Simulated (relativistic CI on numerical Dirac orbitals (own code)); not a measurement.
**Bh69+: q coefficients and field-shift factors**

Computed by Dirac-Coulomb-Breit CI, separate exchange-only KLI orbitals for each configuration, derivatives by finite differences, unscaled Slater integrals, QED left out (own radial code, finite nucleus).

CI space (outside the closed core [Ar] 3d10): 4s²4p⁶4d², 4s²4p⁶4d4f, 4s²4p⁵4d³, 4s²4p⁶4f², 4s²4p⁴4d⁴, 4s4p⁶4d²4f, 4p⁶4d⁴, 4s²4p⁶4f5s. Levels of other configurations are missing.

With x = (α/α₀)² − 1 an excitation energy changes as ω = ω₀ + qx; K = 2q/ω₀ is the relative enhancement. Terms are leading LS components, so labels can repeat. The field-shift factor is F = δν/δ⟨r²⟩ for the transition from the lowest level.

Lowest level 4s²4p⁶4d² ³F2.

| Level | ω₀ (cm⁻¹) | q (cm⁻¹) | K | F (GHz/fm²) |
| --- | --- | --- | --- | --- |
| 4s²4p⁶4d² ³P0 | 119966 | 12720 | 0.212 | 0.727 |
| 4s²4p⁶4d² ³F3 | 1021403 | 1.091e+06 | 2.14 | 211 |
| 4s²4p⁶4d² ³P2 | 1073943 | 1.092e+06 | 2.03 | 212 |
| 4s²4p⁶4d² ³P1 | 1096541 | 1.097e+06 | 2 | 213 |
| 4s²4p⁶4d² ¹G4 | 1100645 | 1.09e+06 | 1.98 | 215 |
| 4s²4p⁶4d² ³F4 | 2085774 | 2.181e+06 | 2.09 | 423 |
| 4s²4p⁶4d² ¹D2 | 2127317 | 2.186e+06 | 2.06 | 426 |
| 4s²4p⁶4d² ¹S0 | 2238787 | 2.189e+06 | 1.96 | 427 |
| 4s²4p⁵4d³ ³D°2 | 2357789 | 215800 | 0.183 | 255 |
| 4s²4p⁵4d³ ³P°1 | 2401080 | 231100 | 0.193 | 265 |
| 4s²4p⁵4d³ ³P°0 | 2407296 | 215100 | 0.179 | 267 |
| 4s²4p⁵4d³ ³F°3 | 2423316 | 213500 | 0.176 | 253 |
| 4s²4p⁵4d³ ⁵F°3 | 3311822 | 1.297e+06 | 0.784 | 464 |
| 4s²4p⁵4d³ ⁵S°2 | 3348788 | 1.3e+06 | 0.776 | 466 |
| 4s²4p⁵4d³ ⁵G°4 | 3351158 | 1.298e+06 | 0.774 | 462 |
| 4s²4p⁵4d³ ⁵D°2 | 3386201 | 1.309e+06 | 0.773 | 478 |
| 4s²4p⁵4d³ ⁵D°1 | 3388111 | 1.3e+06 | 0.768 | 475 |
| 4s²4p⁵4d³ ³G°5 | 3401790 | 1.296e+06 | 0.762 | 461 |
| 4s²4p⁵4d³ ⁵D°0 | 3403954 | 1.301e+06 | 0.765 | 474 |
| 4s²4p⁵4d³ ³H°6 | 3405901 | 1.288e+06 | 0.756 | 456 |
| 4s²4p⁵4d³ ³F°4 | 3406858 | 1.294e+06 | 0.76 | 476 |
| 4s²4p⁵4d³ ³G°3 | 3407816 | 1.3e+06 | 0.763 | 474 |
| 4s²4p⁵4d³ ³G°4 | 3452902 | 1.296e+06 | 0.751 | 472 |

At this charge energies of transitions that change n are usually good to better than 1 %, and those within a shell (Δn = 0) to a few per cent.
